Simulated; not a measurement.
Reaction (hydrogenolysis of a B–Cl bond): `CB(C)Cl` + H₂ → `CBC` + HCl

Program: an electronic-structure code. Geometries: PBE0-D4/def2-TZVP. ΔE: electronic, gas phase. CCSD(T)/CBS adds triple-zeta CCSD(T) − MP2 to the extrapolated MP2 energy (def2 sets, frozen cores). This one scheme is used for every species.

```tsv
species	CCSD(T)/CBS(def2) energy (Eh)
`CB(C)Cl`	-564.35192
H₂	-1.17544
`CBC`	-105.11307
HCl	-460.38127
```

(1) Work out ΔE.

Largest T1 diagnostic among the species: 0.010.

## Answers

(1) ΔE = (-105.11307) + (-460.38127) − (-564.35192) − (-1.17544) = 0.03302 Eh = +86.7 kJ/mol.

At CCSD(T), def2-SVP lies +4.3 kJ/mol from the extrapolated value and def2-TZVPP −1.7 kJ/mol. From r2SCAN to r2SCAN0 (25 % exact exchange), in def2-TZVPP and without D4, ΔE moves by −3.7 kJ/mol.

Wall times of runs on species here: PBE0-D4/def2-TZVP vibrational analysis (4 runs), 0.15 to 88 s each. They ran on 2 to 4 threads of Arm Neoverse V1 (where recorded). Some shared hosts; development build.
